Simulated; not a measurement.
M(OMe)3 with several metals: PBE0-D4/def2-SVP single points on relaxed structures, gas phase. Core potentials for Ce, Gd, Pr, no spin–orbit coupling. HOMO and LUMO are taken over both spins. With an open 4f shell the SCF may have ended above the lowest state. The structures are stationary points that may keep the symmetry of their start.

**Question.** Estimate the order by LUMO (eV), lowest first.
A. Ce(OMe)3 (C3H9CeO3) (doublet)
B. Gd(OMe)3 (C3H9GdO3) (octet)
C. Pr(OMe)3 (C3H9O3Pr) (triplet)

**Answer.** B (-1.40), C (-1.15), A (-1.10).

In full:

| species | atoms | state | geometry | HOMO (eV) | LUMO (eV) | gap (eV) | point group (within 0.1 Å) |
| --- | --- | --- | --- | --- | --- | --- | --- |
| Ce(OMe)3 (C3H9CeO3) | 16 | doublet | PBE-D4/def2-SVP | -5.01 | -1.10 | 3.91 | – |
| Pr(OMe)3 (C3H9O3Pr) | 16 | triplet | r2SCAN-D4/def2-SVP | -6.34 | -1.15 | 5.19 | – |
| Gd(OMe)3 (C3H9GdO3) | 16 | octet | r2SCAN-D4/def2-SVP | -6.60 | -1.40 | 5.20 | – |

The gap (eV) runs from 3.91 (Ce(OMe)3) to 5.20 (Gd(OMe)3).

Time and hardware: 9 of the runs behind this (inputs of 16 atoms) needed 9 s to 12 min of wall time each (median 1.9 min), on 4 threads of various Arm Neoverse and Intel Xeon processors. The hosts were shared with other jobs. The program was a development build.
